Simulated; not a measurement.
Cr(CO)6 (CrC₆O₆). Charge 0, multiplicity 1. Geometry PBE-D4/def2-SVP, basis def2-TZVP.

| run | HOMO (eV) | LUMO (eV) |
| --- | --- | --- |
| A | -7.16 | -2.09 |
| B | -7.60 | -1.62 |
| C | -6.58 | -2.57 |
| D | -6.76 | -2.44 |

Q: The runs used PBE, PBE0, r2SCAN, r2SCANh. Estimate which is which.

A: A r2SCANh (10 % exact exchange); B PBE0 (25 % exact exchange); C PBE (0 % exact exchange); D r2SCAN (0 % exact exchange). Exact exchange lowers occupied and raises empty levels; among semilocal functionals meta-GGAs tend to open the gap a little, and such runs are hard to tell apart. The gap grows from 4.01 eV (PBE) to 5.98 eV (PBE0). The restricted singlet is unstable towards broken spin symmetry in Hartree–Fock (as tested in another run); at r2SCANh-D4/def2-TZVP, PBE0-D4/def2-TZVP, PBE-D4/def2-TZVP, r2SCAN-D4/def2-TZVP this wasn't settled.

Cost: 4 timed runs behind this (inputs of 13 atoms) took 11 to 32 s of wall time each, on 4 threads of Intel Xeon Platinum 8259CL. The hosts were shared, so the times are rough. The program was a development build.
